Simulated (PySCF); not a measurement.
H$_{4}$BCl$_{2}$N (SMILES ClBCl.N), singlet, at a GFN2-xTB geometry; CAMB3LYP/6-31G, TDDFT run with PySCF.

PySCF was given this input:
```python
from pyscf import gto, scf, dft, tdscf

mol = gto.M(
    atom='''
B     0.54415055    0.22037604   -0.15024044
H     1.53880737    0.84921353   -0.23333101
Cl    0.36035092   -0.62582932    1.45864220
Cl   -0.94336372    1.15815361   -0.64644977
N     0.57009504   -1.02169358   -1.21891357
H    -0.31009778   -1.52499588   -1.10032608
H     1.34415270   -1.65259111   -1.01596910
H     0.62693727   -0.67116462   -2.17404802
''',
    basis='6-31g',
    verbose=3,
)

mf = dft.RKS(mol)
mf.xc = 'camb3lyp'
mf.kernel()
td = mf.TDDFT()
td.nstates = 15
td.kernel()
td.analyze()
```

The log (banner, timings and long lists left out):

```
converged SCF energy = -1002.4049374132
Excitation energies (eV)
[ 7.89034512  7.94399581  8.42190619  8.58162824  9.41807283  9.42511116
  9.59363879  9.71952995  9.79560117  9.85942717  9.95876949  9.96012963
 10.19095936 10.19804174 10.25615468]

** Singlet excitation energies and oscillator strengths **
Excited State   1:      7.89035 eV    157.13 nm  f=0.0319
Excited State   2:      7.94400 eV    156.07 nm  f=0.0002
Excited State   3:      8.42191 eV    147.22 nm  f=0.0054
Excited State   4:      8.58163 eV    144.48 nm  f=0.0817
Excited State   5:      9.41807 eV    131.64 nm  f=0.0093
Excited State   6:      9.42511 eV    131.55 nm  f=0.0150
Excited State   7:      9.59364 eV    129.24 nm  f=0.0053
Excited State   8:      9.71953 eV    127.56 nm  f=0.0044
Excited State   9:      9.79560 eV    126.57 nm  f=0.0054
Excited State  10:      9.85943 eV    125.75 nm  f=0.0448
Excited State  11:      9.95877 eV    124.50 nm  f=0.0181
Excited State  12:      9.96013 eV    124.48 nm  f=0.0000
Excited State  13:     10.19096 eV    121.66 nm  f=0.0194
Excited State  14:     10.19804 eV    121.58 nm  f=0.0049
Excited State  15:     10.25615 eV    120.89 nm  f=0.0033
```
